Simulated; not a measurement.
A series at Ge: from `N#[C][Ge]([C]#N)([C]#N)[C]#N`, ligands are replaced one by one, each step taking up H₂ and setting free `C#N`; n counts the steps. PBE0-D4/def2-TZVP geometries.

CBS adds triple-zeta CCSD(T) − MP2 to the MP2 limit, frozen cores; atoms without spin–orbit coupling. Outer-core shells of Ge are correlated without core-valence functions. Scalar relativity is left out up to krypton. Spin–orbit coupling is left out.

| n | molecule | atomization energy, CCSD(T)/CBS (kJ/mol) |
| --- | --- | --- |
| 0 | `N#[C][Ge]([C]#N)([C]#N)[C]#N` | 4550.4 |
| 1 | `N#[C][GeH]([C]#N)[C]#N` | 3745.5 |
| 2 | `N#[C][GeH2][C]#N` | 2929.4 |
| 3 | `N#[C][GeH3]` | ? |
| 4 | GeH₄ | 1251.4 |

Question: By hand: fit a straight line y = ȳ + b (n − n̄) to the 4 given rows and predict n = 3.

Answer: n̄ = 1.750, ȳ = 3119.18; Σ(n − n̄)(y − ȳ) = -7224.32, Σ(n − n̄)² = 8.750, so b = -825.64 kJ/mol a step. Prediction: 3119.18 + (-825.64) × (1.250) = 2087.1 kJ/mol.

Question: By hand: compare with the computed value, 2099.2 kJ/mol, and give the steps along the whole series.

Answer: The line misses by 12.1 kJ/mol (computed minus predicted). Steps: -804.9, -816.1, -830.2, -847.8 kJ/mol.

The steps differ by up to 42.9 kJ/mol, small against a whole step but well beyond the method's doubt, so the ligands' effects don't simply add. The miss is 0.4 % of the series' range. The energies themselves are unsure by some kJ/mol a bond, though much of that is common to the series.

Wall times of runs on species here (5 to 9 atoms): PBE0-D4/def2-TZVP relaxation (5 runs), 2.5 to 22 s each on 2 to 4 threads, plus one NVIDIA H100 GPU for one of the runs; PBE0-D4/def2-TZVP vibrational analysis (5 runs), 17 s to 2.7 min each on 2 to 4 threads, plus one NVIDIA H100 GPU for one of the runs. They ran on various AMD EPYC, Arm Neoverse and Intel Xeon processors (where recorded). Some hosts and some GPUs were shared with other jobs. The program was a development build.
